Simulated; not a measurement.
Reaction (substitution at a C–C bond): `C[CH2][ZnH]` + `COCO` → `COCOC` + `[CH3][ZnH]`

Calculated with an electronic-structure code (gas phase, PBE0-D4/def2-TZVP geometries, no zero-point term in ΔE). CCSD(T)/CBS is the MP2 limit (def2-TZVPP, def2-QZVPP) plus CCSD(T) − MP2 in def2-TZVPP, frozen cores. This one scheme is used for every species. Functionals use def2-TZVPP. B3LYP here is the variant with VWN-RPA as its local correlation; programs differ in this. Scalar relativity is left out up to krypton. Each species was taken in one conformer, which may not be the lowest.

`C[CH2][ZnH]`:

Cartesian coordinates in Å:
```
C 1.138 0.054 0.008
C -0.297 0.430 -0.360
Zn -1.692 -0.667 0.460
H 1.318 0.128 1.085
H 1.870 0.705 -0.482
H 1.380 -0.972 -0.284
H -0.430 0.382 -1.447
H -0.491 1.475 -0.089
H -2.796 -1.535 1.109
```

`COCO`:

Z-matrix (Å, degrees):
```
C
O 1 1.410
H 1 1.090 2 107.2
H 1 1.098 2 110.9 3 118.9
H 1 1.094 2 111.6 3 -119.7
C 2 1.391 1 113.3 3 -179.1
O 6 1.398 2 113.5 1 -67.9
H 6 1.095 2 105.4 1 169.5
H 6 1.097 2 111.0 1 50.4
H 7 0.962 6 108.0 2 -64.4
```

`COCOC`:

```xyz
13

C    -0.214    1.117   -1.482
O     0.800    0.604   -0.651
C     0.451    0.591    0.697
O    -0.570   -0.302    1.006
C    -0.193   -1.651    0.853
H     0.176    1.122   -2.500
H    -0.476    2.144   -1.194
H    -1.119    0.502   -1.444
H     0.085    1.576    1.014
H     1.372    0.333    1.235
H    -1.043   -2.259    1.160
H     0.668   -1.892    1.490
H     0.064   -1.885   -0.185
```

`[CH3][ZnH]`:

```xyz
6

C     0.379   -0.122    0.585
Zn   -0.660    0.213   -1.020
H     0.785    0.808    0.992
H    -0.235   -0.587    1.361
H     1.219   -0.791    0.378
H    -1.487    0.479   -2.297
```

Is it downhill or uphill in electronic energy at CCSD(T)/CBS, and by how much? (Best estimate.)

The calculation gave: Uphill: ΔE = +0.23 eV.

What do these levels give: PBE-D4, PBE0-D4, ωB97X-V, ωB97M-V, PBE, r2SCAN, B3LYP, MP2/def2-TZVPP, SCS-MP2/def2-TZVPP, CCSD(T)/def2-TZVPP, MP2/CBS(def2), CCSD/CBS(def2)? (An estimate is asked.)

Computed: PBE-D4 0.22, PBE0-D4 0.22, ωB97X-V 0.17, ωB97M-V 0.19, PBE 0.22, r2SCAN 0.19, B3LYP 0.18, MP2/def2-TZVPP 0.24, SCS-MP2/def2-TZVPP 0.21, CCSD(T)/def2-TZVPP 0.21, MP2/CBS(def2) 0.26, CCSD/CBS(def2) 0.23 eV.

Largest T1 diagnostic among the species: 0.014.

In def2-TZVPP, CCSD(T) changes the Hartree–Fock value by +0.06 eV (the triples alone add −0.00 eV) and MP2 changes it by +0.10 eV.

Wall times of runs on species here (6 to 13 atoms): PBE-D4/def2-TZVPP single point (4 runs), 0.9 to 2.4 s each on 2 to 4 threads; wB97X-V/def2-TZVPP single point (4 runs), 2.5 to 6.5 s each on 2 to 4 threads; wB97M-V/def2-TZVPP single point (4 runs), 3.4 to 9 s each on 2 to 4 threads; PBE0-D4/def2-TZVP relaxation (4 runs), 3.7 to 26 s each on 2 to 4 threads; CCSD(T)/def2-QZVPP single point, 31 s on one NVIDIA H100 GPU, with 2 threads; CCSD(T)/def2-TZVPP single point (2 runs), 6.5 s to 3.1 min each on 2 to 4 threads, plus one NVIDIA H100 GPU for one of the runs. They ran on AMD EPYC 7R13 or Arm Neoverse V2. The hosts and some GPUs were shared, and the program was a development build.
